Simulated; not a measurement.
All-electron atom: Es XCV in [He] 2s2 5d1 (not the ground configuration).

Calculated with a radial shooting solver on a logarithmic mesh with Libxc functionals: Dirac Kohn-Sham, PBE, spin-unpolarised, spherical densities, point nucleus; open shells are shared between the two j in proportion to 2j + 1.

Energy parts (hartree):
part                       energy
total                 -14591.8809
kinetic                21302.8374
electron-nucleus      -36110.0080
Hartree                  326.3719
exchange-correlation    -111.0822

Orbitals (lengths in bohr, moments of r in powers of bohr):
orbital	occ.	eigenvalue (hartree)	<r^2>	<r>
1s1/2	2	-5627.910	0.0002086	0.01212
2s1/2	2	-1427.364	0.002853	0.04850
5d3/2	0.4	-186.7441	0.1367	0.3464
5d5/2	0.6	-183.4253	0.1421	0.3534

The highest occupied level is 5d5/2 at -4991.3 eV. Summed over all electrons, <r^2> = 0.1460 bohr^2, which gives a Langevin (diamagnetic) susceptibility term of -0.116 x 10^-6 cm^3/mol. The density falls to 0.001 e/bohr^3 at r = 0.77 bohr.

The calculation behind this took 0.03 s (wall time) on one thread (processor not recorded).
